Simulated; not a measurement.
Reactions of CH5FGe (`F[CH2][GeH3]`).

Calculated with an electronic-structure code (gas phase, PBE0-D4/def2-TZVP geometries, no zero-point term in ΔE). CCSD(T)/CBS adds triple-zeta CCSD(T) − MP2 to the extrapolated MP2 energy (def2 sets, frozen cores). This one scheme is used for every species, atoms too. Double bonds are as drawn, so ΔE can hold a change between cis and trans. Functionals use def2-TZVPP. B3LYP here is the variant with VWN-RPA as its local correlation; programs differ in this. No spin–orbit coupling; open shells (•) take unrestricted orbitals. Spin–orbit coupling would lower the free atoms: a little for F. For Ge outer-core shells are correlated without core-valence functions, so the limit isn't a true one: a few kJ/mol of doubt a bond, and 10 to 20 or more in all where bonds break to atoms. Scalar relativity is left out up to krypton. One conformer a species, not always the lowest.

```csv
reaction,B3LYP-D4 (kJ/mol),CCSD/CBS(def2) (kJ/mol),ωB97X-V (kJ/mol),MP2/CBS(def2) (kJ/mol)
`F[CH2][GeH3]` + `N=CBO` → `OB/C=[N]/[GeH3]` + fluoromethane,-19,-16,-14,-21
`F[CH2][GeH3]` + `CC=N` → `C/C=[N]\[GeH3]` + fluoromethane,-24,-22,-20,-28
`F[CH2][GeH3]` + silanol → `[SiH3][O][GeH3]` + fluoromethane,-69,-68,-68,-68
`F[CH2][GeH3]` → `[CH2][GeH3]`• + F•,448,446,460,491
`F[CH2][GeH3]` + `NC[SiH3]` → `FCNC[SiH3]` + GeH₄,-18,-13,-20,-13
`F[CH2][GeH3]` → `[CH2]F`• + `[GeH3]`•,304,321,325,340
`F[CH2][GeH3]` + `OC(F)[SiH3]` → `FCOC(F)[SiH3]` + GeH₄,3,8,0,12
```

**Question.** Give the CCSD(T)/CBS values in the same order. (Estimate.)

**Answer.** Computed: -16, -23, -66, 460, -14, 329, 8 kJ/mol.

Largest T1 diagnostic: 0.015, for `[CH2]F`•.

Wall times of runs on species here (4 to 13 atoms): PBE0-D4/def2-TZVPP single point (16 runs), 0.55 to 4.5 s each; wB97X-V/def2-TZVPP single point (16 runs), 1.8 to 13 s each; PBE0-D4/def2-TZVP relaxation (16 runs), 2.5 s to 2.1 min each; PBE0-D4/def2-TZVP vibrational analysis (13 runs), 6.5 s to 6.8 min each. They ran on 2 to 4 threads of Arm Neoverse V1 or Arm Neoverse V2 (where recorded). Some hosts were shared, and the program was a development build.
